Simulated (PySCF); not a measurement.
Telling isomers of C5H6N2 apart by NMR

[PySCF 2.14: structure optimised with GFN2-xTB; GIAO PBE0/pcSseg-1 shieldings; relativity neglected; no solvent; a single conformation; rapidly exchanging positions averaged]

Scale: 1H (σ = 31.72 ppm), 13C (σ = 186.93 ppm) against TMS (reference shieldings calculated alike). Where no couplings were computed, multiplicities follow the n + 1 count of equivalent neighbours, and m marks all less simple cases (inequivalent or close neighbours, rings, F or P nearby). Shifts are as computed. Against solution values, carbons near 30 ppm lie about +3 ppm off and those near 130 ppm about +5 ppm. Of 1211 compounds with measured shifts, 218 miss one by over three times the rms of a fit or turn the order of signals round; such compounds aren't used in these exercises. OH and NH positions are gas-phase values without hydrogen bonding to other molecules.

(1) Tabulate the signals of `Nc1ccccn1`, `Nc1cccnc1`, `CN[C@@H]1C=C1C#N` and their relative energies.

(2) What is the quickest way to tell Nc1ccccn1 from CN[C@@H]1C=C1C#N?

(3) What is the quickest way to tell Nc1cccnc1 from CN[C@@H]1C=C1C#N?

(4) What is the quickest way to tell Nc1ccccn1 from Nc1cccnc1?

Answers

(1) 
```json
{"SMILES": "Nc1ccccn1", "carbon types": "1×C 4×CH", "δC": "162.8, 155.5, 143.4, 116.8, 109.0", "δH": "8.40 (d, 1H), 7.66 (m, 1H), 6.62 (m, 1H), 6.40 (d, 1H), 4.10 (br s, 2H)", "E rel. (kcal/mol)": "0.0"}
{"SMILES": "Nc1cccnc1", "carbon types": "1×C 4×CH", "δC": "147.0, 144.1, 139.6, 128.5, 122.8", "δH": "8.29 (s, 1H), 8.24 (d, 1H), 7.18 (m, 1H), 6.94 (d, 1H), 3.36 (br s, 2H)", "E rel. (kcal/mol)": "7.1"}
{"SMILES": "CN[C@@H]1C=C1C#N", "carbon types": "2×C 2×CH 1×CH3", "δC": "137.5, 120.2, 115.8, 45.2, 37.1", "δH": "7.84 (d, 1H), 3.46 (m, 1H), 2.72 (s, 3H), 0.78 (br s, 1H)", "E rel. (kcal/mol)": "84.0"}
```

Energies are electronic energies at PBE0/pcSseg-1 on these geometries, without zero-point or thermal terms, each for the one conformer computed, which needn't be the lowest.

(2) Both give the same number of carbon signals, but DEPT or the intensities differ. The first has an aromatic carbon bearing nitrogen (C) at 162.8 ppm, the second a three-membered-ring carbon (CH) at 45.2 ppm. Their most deshielded carbons lie at 162.8 and 137.5 ppm. In the proton spectra the most deshielded non-exchanging signals are 8.40 (d, 1H) and 7.84 (d, 1H).

(3) Both give the same number of carbon signals, but DEPT or the intensities differ. The first has an aromatic carbon bearing nitrogen (C) at 147.0 ppm, the second a three-membered-ring carbon (CH) at 45.2 ppm. Their most deshielded carbons lie at 147.0 and 137.5 ppm. In the proton spectra the most deshielded non-exchanging signals are 8.29 (s, 1H) and 7.84 (d, 1H).

(4) Both give the same number of carbon signals, with the same numbers of each carbon type, so the positions decide. The first has an aromatic carbon bearing nitrogen (C) at 162.8 ppm, the second an aromatic carbon bearing nitrogen (C) at 147.0 ppm.

Time and hardware: 3 timed runs behind this (PBE0/pcSseg-1 NMR shielding; inputs of 13 atoms) took 15 to 26 s of wall time each, on one thread of Arm Neoverse N1 (where recorded). Some hosts were shared with other jobs.
